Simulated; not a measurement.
Species: Am II. Configuration: [Hg] 5f7 6p5 7s1 6f1 (not the ground configuration).

Method: Dirac Kohn-Sham, PBE, spin-unpolarised, spherical densities, finite nucleus; open shells are shared between the two j in proportion to 2j + 1; Fermi nuclear charge, rms radius 5.9048 fm; computed with a radial shooting solver on a logarithmic mesh with Libxc functionals.

Energy parts (hartree):
| part | energy |
|---|---|
| total | -30494.6376 |
| kinetic | 37957.6431 |
| electron-nucleus | -79226.3051 |
| Hartree | 11281.6996 |
| exchange-correlation | -507.6753 |

Orbitals (lengths in bohr, moments of r in powers of bohr; r(max) is where P^2 peaks; r(90%) holds 90 % of the orbital's charge):
| orbital | occ. | eigenvalue (hartree) | r(90%) | <r^2> | <r> | r(max) |
|---|---|---|---|---|---|---|
| 1s1/2 | 2 | -4597.033 | 0.0242 | 0.0002391 | 0.01302 | 0.007664 |
| 2s1/2 | 2 | -869.5844 | 0.0853 | 0.003502 | 0.05380 | 0.04622 |
| 2p1/2 | 2 | -840.5326 | 0.0737 | 0.002392 | 0.04333 | 0.03266 |
| 2p3/2 | 4 | -675.3751 | 0.0878 | 0.003553 | 0.05398 | 0.04199 |
| 3s1/2 | 2 | -222.1207 | 0.207 | 0.02267 | 0.1402 | 0.1307 |
| 3p1/2 | 2 | -208.6411 | 0.199 | 0.02027 | 0.1314 | 0.1206 |
| 3p3/2 | 4 | -170.2668 | 0.226 | 0.02635 | 0.1505 | 0.1391 |
| 3d3/2 | 4 | -148.7584 | 0.201 | 0.01969 | 0.1295 | 0.1067 |
| 3d5/2 | 6 | -141.1130 | 0.209 | 0.02130 | 0.1351 | 0.1115 |
| 4s1/2 | 2 | -57.98795 | 0.435 | 0.1044 | 0.3039 | 0.2903 |
| 4p1/2 | 2 | -51.80360 | 0.437 | 0.1036 | 0.3015 | 0.2858 |
| 4p3/2 | 4 | -41.63761 | 0.489 | 0.1303 | 0.3387 | 0.3212 |
| 4d3/2 | 4 | -31.75826 | 0.495 | 0.1286 | 0.3341 | 0.3084 |
| 4d5/2 | 6 | -29.90785 | 0.510 | 0.1370 | 0.3451 | 0.3184 |
| 4f5/2 | 6 | -16.90429 | 0.512 | 0.1282 | 0.3313 | 0.2688 |
| 4f7/2 | 8 | -16.40881 | 0.519 | 0.1322 | 0.3367 | 0.2732 |
| 5s1/2 | 2 | -13.39683 | 0.885 | 0.4399 | 0.6272 | 0.5981 |
| 5p1/2 | 2 | -10.92910 | 0.924 | 0.4741 | 0.6496 | 0.6131 |
| 5p3/2 | 4 | -8.43221 | 1.04 | 0.5972 | 0.7294 | 0.6855 |
| 5d3/2 | 4 | -4.80286 | 1.18 | 0.7441 | 0.8093 | 0.7347 |
| 5d5/2 | 6 | -4.43120 | 1.22 | 0.7965 | 0.8373 | 0.7580 |
| 5f5/2 | 3 | -0.61759 | 2.04 | 1.972 | 1.269 | 0.9468 |
| 5f7/2 | 4 | -0.57295 | 2.11 | 2.102 | 1.307 | 0.9662 |
| 6s1/2 | 2 | -2.36223 | 1.96 | 2.132 | 1.382 | 1.266 |
| 6p1/2 | 1.66667 | -1.63850 | 2.21 | 2.652 | 1.537 | 1.377 |
| 6p3/2 | 3.33333 | -1.23312 | 2.56 | 3.536 | 1.774 | 1.575 |
| 6f5/2 | 0.428571 | -0.09268 | 11.9 | 74.77 | 8.160 | 7.477 |
| 6f7/2 | 0.571429 | -0.09226 | 12.0 | 75.66 | 8.213 | 7.526 |
| 7s1/2 | 1 | -0.47124 | 4.84 | 12.83 | 3.390 | 3.045 |

The highest occupied level is 6f7/2 at -2.510 eV. The electron density at the nucleus is 7.883e+06 e/bohr^3. The density falls to 0.001 e/bohr^3 at r = 4.55 bohr.

Run on one thread of a shared host, so times are rough (Arm Neoverse N1): 0.31 s of CPU time, 0.31 s wall, 16 iterations on 2398 mesh points.
